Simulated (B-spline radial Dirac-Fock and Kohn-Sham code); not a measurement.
# Ionisation energies of protactinium ions, computed and tabulated

The computed values come from a radial finite-basis atomic code: Dirac-Fock energy differences between relaxed states, corrected for Breit and QED terms. Each value is the difference of the configuration-average energies of two neighbouring ions in their tabulated ground configurations. Correlation energy is missing from these numbers. NIST's values refer to the lowest levels; many for high charge states are themselves semi-empirical or theoretical. Where a p, d or f shell is open in either ion the computed value averages over both j values and all terms, while the table refers to the lowest levels; that difference holds spin-orbit splitting (largest in heavy or highly charged ions), term energies where several electrons share open shells, and correlation, and it can reach 10 % or more.

| ion | configuration | computed (eV) | NIST (eV) | kind | NIST − computed (eV) |
| --- | --- | --- | --- | --- | --- |
| Pa²⁰⁺ | [Xe] 4f14 5d3 | 482.4 | 488 ± 4 | theoretical | +5.61 |
| Pa²¹⁺ | [Xe] 4f14 5d2 | 510.9 | 518 ± 4 | theoretical | +7.10 |
| Pa²²⁺ | [Xe] 4f14 5d1 | 539.8 | 546 ± 4 | theoretical | +6.18 |
| Pa²³⁺ | [Xe] 4f14 | 694.1 | 690 ± 40 | theoretical | -4.12 |
| Pa²⁴⁺ | [Kr] 4d10 4f14 5s2 5p5 | 726.1 | 720 ± 40 | theoretical | -6.06 |
| Pa²⁵⁺ | [Kr] 4d10 4f14 5s2 5p4 | 758.3 | 760 ± 40 | theoretical | +1.67 |
| Pa²⁶⁺ | [Kr] 4d10 4f14 5s2 5p3 | 791.0 | 790 ± 40 | theoretical | -0.95 |
| Pa²⁷⁺ | [Kr] 4d10 4f14 5s2 5p2 | 823.9 | 880 ± 40 | theoretical | +56.10 |
| Pa²⁸⁺ | [Kr] 4d10 4f14 5s2 5p1 | 857.2 | 920 ± 50 | theoretical | +62.81 |
| Pa²⁹⁺ | [Kr] 4d10 4f14 5s2 | 995.1 | 1020 ± 50 | theoretical | +24.90 |
| Pa³⁰⁺ | [Kr] 4d10 4f14 5s1 | 1033.0 | 1060 ± 50 | theoretical | +26.99 |
| Pa³¹⁺ | [Kr] 4d10 4f14 | 1225.5 | 1150 ± 60 | theoretical | -75.53 |
| Pa³²⁺ | [Kr] 4d10 4f13 | 1287.7 | 1220 ± 60 | theoretical | -67.71 |
| Pa³³⁺ | [Kr] 4d10 4f12 | 1351.0 | 1300 ± 60 | theoretical | -50.99 |
| Pa³⁴⁺ | [Kr] 4d10 4f11 | 1415.4 | 1370 ± 70 | theoretical | -45.36 |
| Pa³⁵⁺ | [Kr] 4d10 4f10 | 1480.8 | 1450 ± 70 | theoretical | -30.81 |
| Pa³⁶⁺ | [Kr] 4d10 4f9 | 1547.3 | 1520 ± 80 | theoretical | -27.33 |

**Question.** Where in this range is the largest relative jump, and why?

**Answer.** From Pa²²⁺ (539.8 eV) to Pa²³⁺ (694.1 eV), a factor of 1.29. The configuration goes from [Xe] 4f14 5d1 to [Xe] 4f14, so the next electron comes out of a deeper subshell.
